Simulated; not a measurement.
A set of 12 reactions (ligand exchange), with CCSD(T)/CBS values in kJ/mol:

| reaction | ΔE |
| --- | --- |
| `OB[SiH3]` + `C=NCS` → `C=NCS[SiH3]` + `BO` | -82.3 |
| `[SiH3]N[CH2][GeH3]` + `NCS` → `NCS[SiH3]` + `N[CH2][GeH3]` | -9.7 |
| `[NH2][GaH2]` + `B1CN1` → `[GaH2][N]1BC1` + NH₃ | -15.2 |
| `[SiH3]BOCS` + CH₃NH₂ → `CNB[SiH3]` + `OCS` | -11.6 |
| `[NH2][GaH2]` + `[CH3][Al]([OH])[SeH]` → `[CH3][Al]([OH])[Se][GaH2]` + NH₃ | -99.7 |
| `NBS` + `CCO` → `CCOBS` + NH₃ | -17.1 |
| `F[BH][GeH2][F]` + `CCO` → `CCOBF` + `[F][GeH3]` | -175.3 |
| `[OH][GeH2][GeH2][F]` + HI → `[OH][GeH2][I]` + `[F][GeH3]` | -71.4 |
| `[OH][GeH2][GeH2][F]` + H₂Te → `[OH][GeH2][TeH]` + `[F][GeH3]` | -52.0 |
| `[GeH3][SiH2][GeH2][GeH3]` + `C=N` → `C=N[SiH2][GeH3]` + `[GeH3][GeH3]` | 1.0 |
| `FC[SiH2][NH][AlH2]` + `N=C(N)O` → `N=C(O)[NH][AlH2]` + `N[SiH2]CF` | 22.4 |
| `[OH][AlH][SiH2]P` + `CNC` → `CN(C)P` + `[OH][AlH][SiH3]` | 39.6 |

Program: an electronic-structure code. Geometries: PBE0-D4/def2-TZVP. ΔE: electronic, gas phase. CCSD(T)/CBS is the MP2 limit (def2-TZVPP, def2-QZVPP) plus CCSD(T) − MP2 in def2-TZVPP, frozen cores. This one scheme is used for every species. Functionals use def2-TZVPP. B3LYP here is the variant with VWN-RPA as its local correlation; programs differ in this. def2 core potentials past Kr. For Ga, Ge, I, Se, Te outer-core shells are correlated without core-valence functions, which leaves a few kJ/mol of doubt a bond. Scalar relativity is left out up to krypton. One conformer a species, not always the lowest. Close contacts that the SMILES don't draw, and that count in the energies: Ga···O 2.10 Å in `[CH3][Al]([OH])[Se][GaH2]`; Al···F 2.01 Å in `FC[SiH2][NH][AlH2]`.

Question: Give the mean, mean absolute and largest difference (level minus CCSD(T)/CBS, kJ/mol) for: PBE-D4, r2SCAN-D4, PBE0-D4, B3LYP-D4, ωB97X-V, ωB97M-V, B2PLYP, PBE0, B3LYP, MP2/def2-TZVPP, CCSD/def2-TZVPP, CCSD(T)/def2-TZVPP, SCS-MP2/def2-QZVPP, HF/CBS(def2). (An estimate is asked.)

Answer: The calculation gave: 
| level | mean | mean absolute | largest |
| --- | --- | --- | --- |
| PBE-D4 | 3.4 | 6.3 | 9.3 |
| r2SCAN-D4 | 0.4 | 2.7 | 6.2 |
| PBE0-D4 | 1.2 | 4.3 | 7.8 |
| B3LYP-D4 | 0.6 | 3.5 | 7.0 |
| ωB97X-V | 0.6 | 2.5 | -5.2 |
| ωB97M-V | -0.5 | 2.5 | -6.2 |
| B2PLYP | -0.3 | 3.6 | -10.4 |
| PBE0 | 2.0 | 4.8 | 9.4 |
| B3LYP | 2.1 | 6.3 | 16.7 |
| MP2/def2-TZVPP | -3.8 | 4.0 | -8.8 |
| CCSD/def2-TZVPP | 0.7 | 3.0 | 5.3 |
| CCSD(T)/def2-TZVPP | 0.4 | 2.3 | 4.3 |
| SCS-MP2/def2-QZVPP | -3.2 | 4.5 | -9.3 |
| HF/CBS(def2) | -4.5 | 9.6 | -26.6 |

The largest T1 diagnostic in the set is 0.014, for `OB[SiH3]` (customary mark 0.02).

CCSD(T)/CBS is a level of theory with its own doubt, and the functionals carry their triple-zeta basis error, so these figures describe this set and don't rank the functionals.

Wall times of runs on species here (2 to 14 atoms): PBE-D4/def2-TZVPP single point (41 runs), 0.3 to 9 s each on 2 to 4 threads, plus one NVIDIA H100 GPU for 2 of the runs; wB97X-V/def2-TZVPP single point (41 runs), 0.75 to 15 s each on 2 to 4 threads, plus one NVIDIA H100 GPU for 2 of the runs; CCSD(T)/def2-QZVPP single point (8 runs), 2.6 s to 8.6 min each on 2 to 4 threads, plus one NVIDIA H100 GPU for one of the runs; PBE0-D4/def2-TZVP vibrational analysis (35 runs), 1.5 s to 5.2 min each on 2 to 4 threads, plus one NVIDIA H100 GPU for 2 of the runs. They ran on various AMD EPYC, Arm Neoverse and Intel Xeon processors (where recorded). Some hosts and some GPUs were shared, so the times are rough. The program was a development build.
